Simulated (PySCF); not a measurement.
Compound: C₃H₇FN₂Si₂.
Geometry (GFN2-xTB, Å), atoms numbered from 1 in this order:
```xyz
15
C3H7FN2Si2 angstrom
N      1.104    3.273    0.414
C      1.388    2.160    0.337
C      1.846    0.843    0.259
C      1.131   -0.282    0.083
N     -0.219   -0.438   -0.067
Si    -1.330    0.939   -0.044
Si    -0.876   -2.041   -0.280
F      0.362   -3.062   -0.259
H      2.920    0.750    0.358
H      1.692   -1.207    0.053
H     -1.003    1.792   -1.178
H     -2.637    0.308   -0.231
H     -1.244    1.557    1.272
H     -1.687   -2.408    0.866
H     -1.452   -2.173   -1.605
```

Computed at PBE0/pcSseg-1 (PySCF, non-relativistic), with Q(14N) = 0.02044 b: N1, 14N (I = 1): χzz = -4.430 MHz, η = 0.306; N5, 14N (I = 1): χzz = -2.771 MHz, η = 0.803.

(1) Find the zero-field quadrupole resonance frequencies of 14N at N1.

(2) Where would the pure quadrupole (NQR) lines of 14N at N5 fall for the rigid, isolated species?

## Answers

(1) From ν± = (3/4)|χ|(1 ± η/3) and ν0 = |χ|η/2: ν+ 3.662 MHz, ν− 2.983 MHz, ν0 0.679 MHz (nitrile nitrogen).

(2) From ν± = (3/4)|χ|(1 ± η/3) and ν0 = |χ|η/2: ν+ 2.634 MHz, ν− 1.522 MHz, ν0 1.112 MHz (nitrogen bridging silicon atoms).

In a crystal, neighbours and librations shift these lines. GFN2-xTB bond lengths can be off by several hundredths of an ångström, more for odd bonds, and the gradients follow them. The basis is small and wasn't made for field gradients, so the couplings can be 20 % off.

One conformer stands for the species.

Time and hardware: the PBE0/pcSseg-1 NMR shielding run behind this (15 atoms in its input) needed 39 s of wall time on one thread of Intel Xeon Platinum 8375C, with a peak memory of 0.88 GiB. The host was shared, so the time is rough.
